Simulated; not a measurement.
Dynamic dipole polarisability and lines of the rutherfordium ion Rf2+, [Rn] 5f14 7s2. All-electron calculation, scalar-relativistic Kohn-Sham, LB94 model potential, spin-unpolarised, spherical densities, finite nucleus; Fermi nuclear charge, rms radius of each element as measured or else 0.836 A^(1/3) + 0.57 fm. Program: a radial shooting solver on a logarithmic mesh with Libxc functionals. Time-dependent linear response with the Hartree and adiabatic LDA kernel, continuum included through the Sternheimer equations, no spin-orbit coupling, so fine structure and intercombination lines are absent. Lines are the poles of the dipole polarisability below minus the highest occupied eigenvalue, found on a grid refined at the orbital gaps; the lowest seven at most are given, and weak or close lines can be missed. The first line takes the name of the lowest orbital gap if no other gap lies below it; otherwise a line is named after a gap within 0.6 % of it, if that gap stands alone.

| photon energy (eV) | alpha (bohr^3) |
|---|---|
| 0 | 23.86 |
| 2.112 | 24.93 |
| 4.647 | 30.39 |
| 7.182 | 52.90 |
| 9.717 | -188.9 |
| 12.252 | -20.27 |
| 14.787 | -6.356 |
| 17.322 | -2.597 |
| 19.857 | 6.285 |
| 22.392 | -6.020 |
| 24.926 | 0.1186 |

Lines (eV, oscillator strength): 9.269 (133.8 nm, 7s-7p), f = 2.23; 16.965 (73.08 nm, 7s-8p), f = 0.0284; 20.307 (61.06 nm, 7s-9p), f = 0.0137; 21.099 (58.76 nm, unassigned), f = 0.447. Higher lines, where found, are left out when the end of the mesh affects them. Those listed give 84 % of the static polarisability (sum of f/w^2). Orbital energy gaps for comparison: 7s-7p 8.425 eV; 7s-8p 17.018 eV; 5f-6d 19.412 eV; 7s-9p 20.382 eV. At laser wavelengths: 1550 nm 24.01, 1064 nm 24.17, 780 nm 24.45, 532 nm 25.18, 355 nm 27.08, 266 nm 30.44, 193 nm 41.76 bohr^3.

Timing: the run behind this took 15 s of wall time on one thread (processor not recorded).
